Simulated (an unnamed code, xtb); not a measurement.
**Isomers of C5H8Si in order of energy**

6 gas-phase structures of C5H8Si, from a drawn sample of its isomers (lower ones may exist). Each was relaxed with GFN2-xTB:

A. `C=C1C=C[C@@H]1[SiH3]`, a singlet
B. `[SiH3]C#CC1CC1`, a singlet
C. `C1=CC[SiH2]C=C1`, a singlet
D. `C[SiH]1C=CC=C1`, a singlet
E. `C=CC1=C[SiH2]C1`, a singlet
F. `C#CC(=C)C[SiH3]`, a singlet

Question: Estimate their order in r2SCAN-D4/def2-SVP energy at these geometries, lowest first.

Answer: Calculated order at r2SCAN-D4/def2-SVP: D (0.000), C (0.097), E (0.951), A (1.657), B (1.776), F (2.024) eV.

Energies above the lowest of each column, in eV; the last columns are at B3LYP-D3(BJ)/def2-SVP geometries and were run for some of them only (a dash: not run or not comparable):

```
structure  GFN2-xTB  HF/STO-3G  r2SCAN-D4/def2-SVP  B3LYP-D3(BJ)/def2-SVP  CCSD(T)/def2-SVP + ΔMP2/def2-TZVPP
        D     0.517      0.000               0.000                  0.000                               0.000
        C     0.000      0.088               0.097                  0.067                               0.232
        E     0.851      1.550               0.951                  0.911                               0.956
        A     0.809      2.037               1.657                      –                                   –
        B     0.746      1.754               1.776                      –                                   –
        F     1.153      2.445               2.024                      –                                   –
```

CCSD(T)/def2-SVP + ΔMP2/def2-TZVPP puts D lowest of those it was run on; GFN2-xTB picks C. Some further structures that were screened fall inside this span and aren't listed. Flexible structures stand in one conformer each, not always the lowest. Frequencies (GFN2-xTB) were run for C, D, E alone. ΔMP2 is the change of the MP2 energy from the smaller to the larger basis.

Over these structures GFN2-xTB departs from r2SCAN-D4/def2-SVP by 0.512 eV on average once a common shift is removed. The r2SCAN-D4/def2-SVP energy: about 3.5 s on a shared host (unnamed code, xtb 6.7.1).

Hardware used for the timed run behind this: 2 threads of Intel Xeon at 2.7 GHz. The machine was shared with other jobs.
